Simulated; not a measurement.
```yaml
crystal:
  periodic: [false, false, false]
  atoms:
    - {symbol: Cu, position_ang: [1.427913, -1.265147, 0.279872]}
    - {symbol: C, position_ang: [2.769978, -2.458512, 0.539481]}
    - {symbol: O, position_ang: [3.612188, -3.210987, 0.701245]}
    - {symbol: Cl, position_ang: [1.223021, -0.152451, -1.840146]}
    - {symbol: Cu, position_ang: [-1.106957, -0.596118, -1.462499]}
    - {symbol: C, position_ang: [-2.152779, -1.152231, -2.837147]}
    - {symbol: O, position_ang: [-2.812238, -1.498031, -3.701578]}
    - {symbol: Cl, position_ang: [-0.855365, -1.983101, 0.482158]}
    - {symbol: Cu, position_ang: [-1.064469, 0.133733, 1.598962]}
    - {symbol: C, position_ang: [-2.065283, 0.255719, 3.107675]}
    - {symbol: O, position_ang: [-2.693425, 0.329364, 4.057262]}
    - {symbol: Cl, position_ang: [1.273166, 0.682464, 1.675809]}
    - {symbol: Cu, position_ang: [0.746459, 1.726732, -0.423053]}
    - {symbol: C, position_ang: [1.447776, 3.355113, -0.809331]}
    - {symbol: O, position_ang: [1.887924, 4.381156, -1.044313]}
    - {symbol: Cl, position_ang: [-1.637908, 1.452306, -0.324377]}
basis:
  gaussian: {orbitals: pcseg-2, fitting: {mean_field: def2-universal-jkfit}}
hamiltonian: {xc: {name: wPBEh}}
output: {forces: true}
```

```sh
$ dft run in.yaml --threads 2 --pin off --events-out ev --progress --plain --max-ram 32768MiB --backend cuda --devices 0, --max-vram 18GiB
```

Shortened log:

```
Functional definition: wPBEh
2176 factors; integrals over basis functions are off by at most 8.8e-1 eV
2176 factors; integrals over basis functions are off by at most 1.8e-7 eV
mean field evaluation 1: about -240948.3262 eV, gradient 9.3e1 eV
mean field evaluation 2: about -240728.9208 eV, gradient 5.0e2 eV
mean field evaluation 4: about -240956.7175 eV, gradient 4.4e1 eV
mean field evaluation 8: about -240959.3428 eV, gradient 3.5e-1 eV
mean field evaluation 16: about -240959.3453 eV, gradient 4.6e-4 eV
mean field -240959.34530330 eV, -8855.0926117860 hartree, gradient 1.8e-5 eV, S^2 0.000000; 0 other end points of the search recorded, 0 dependent functions left out
reference -240959.34536184 eV, -8855.0926139370 hartree; 120, 120 occupied and 480, 480 virtual orbitals, 2176 factors
Total energy: -240959.34536184 eV, -8855.0926139370 hartree
Atom 0 at     1.427913    -1.265147     0.279872 Å, force    -0.189863     0.170598    -0.037290 eV/Å
Atom 1 at     2.769978    -2.458512     0.539481 Å, force     1.573595    -1.407608     0.302619 eV/Å
Atom 2 at     3.612188    -3.210987     0.701245 Å, force    -1.227310     1.098741    -0.235332 eV/Å
Atom 3 at     1.223021    -0.152451    -1.840146 Å, force    -0.040425     0.005525     0.061441 eV/Å
Atom 4 at    -1.106957    -0.596118    -1.462499 Å, force     0.149242     0.077674     0.195596 eV/Å
Atom 5 at    -2.152779    -1.152231    -2.837147 Å, force    -1.233347    -0.644681    -1.616346 eV/Å
Atom 6 at    -2.812238    -1.498031    -3.701578 Å, force     0.962869     0.501997     1.260952 eV/Å
Atom 7 at    -0.855365    -1.983101     0.482158 Å, force     0.027941     0.065892    -0.016567 eV/Å
Atom 8 at    -1.064469     0.133733     1.598962 Å, force     0.142142    -0.016440    -0.214453 eV/Å
Atom 9 at    -2.065283     0.255719     3.107675 Å, force    -1.173905     0.136311     1.775657 eV/Å
Atom 10 at    -2.693425     0.329364     4.057262 Å, force     0.915461    -0.105552    -1.385499 eV/Å
Atom 11 at     1.273166     0.682464     1.675809 Å, force    -0.042436    -0.023147    -0.055055 eV/Å
Atom 12 at     0.746459     1.726732    -0.423053 Å, force    -0.099247    -0.232431     0.051340 eV/Å
Atom 13 at     1.447776     3.355113    -0.809331 Å, force     0.822439     1.919231    -0.436340 eV/Å
Atom 14 at     1.887924     4.381156    -1.044313 Å, force    -0.641510    -1.497984     0.338160 eV/Å
Atom 15 at    -1.637908     1.452306    -0.324377 Å, force     0.054353    -0.048125     0.011119 eV/Å
Dipole moment:     0.000183    -0.000065    -0.000487 e Å
```

It took 15 s on 2 threads of AMD EPYC 7R13 on a shared host and a share (18 GiB) of an NVIDIA H100 80GB HBM3, peak host memory 1.6 GiB.
